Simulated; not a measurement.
One start relaxed at several levels (unnamed code in def2-TZVP; PBE unrestricted, r2SCAN unrestricted, B3LYP (VWN5) unrestricted, PBE0 unrestricted): [Ge3H7]+, multiplicity 1.

```xyz
10

Ge     2.3780     0.3273     0.2146
Ge     0.0231    -0.3090    -0.3255
Ge    -2.4217    -0.0569     0.2113
H      3.1209    -1.0067     0.4546
H      2.3325     1.2348     1.3461
H      2.9070     0.9914    -1.0411
H      0.1259    -1.2238    -1.6612
H     -3.0181    -1.3697     0.1104
H     -2.9385     0.8485    -0.8789
H     -2.5090     0.5641     1.5696
```
Charge +1, spin multiplicity 1.

Bonds are judged by distance (1.2 times the sum of covalent radii, 1.32 for bridging hydrogen, 1.5 where pieces are held stiffly; atoms across a flat four-ring of two O, N, S or halogen bridges, and doubly bridged s-block atoms, are not joined).

| level | first stationary point | lowering from it (kcal/mol) | final structure | point group | Ge–Ge bonds (Å) | Ge–H bonds (Å) | lowest mode (cm⁻¹) | rough cost (core-s, shared machine) |
|---|---|---|---|---|---|---|---|---|
| PBE | very flat minimum (lowest mode 13 cm⁻¹; its symmetry is not resolved) | 0.0 | same bonds | C1 | 2.470 | 1.534 to 1.559 | 13 | 400 |
| r2SCAN | very flat minimum (lowest mode 7i cm⁻¹; its symmetry is not resolved) | 0.0 | same bonds | C1 | 2.443 to 2.444 | 1.520 to 1.542 | 7i | 700 |
| B3LYP (VWN5) | minimum | 0.0 | same bonds | C2 | 2.489 | 1.526 to 1.550 | 23 | 1000 |
| PBE0 | very flat minimum (lowest mode 14 cm⁻¹; its symmetry is not resolved) | 0.0 | same bonds | C1 | [?] | [?] | 14 | 1000 |

Task: Estimate the withheld PBE0 entries.

Result: 
- PBE0, Ge–Ge bonds (Å): 2.459
- PBE0, Ge–H bonds (Å): 1.524 to 1.545

No other multiplicity that converged ends lower. At the end point <S²> = 0.00.
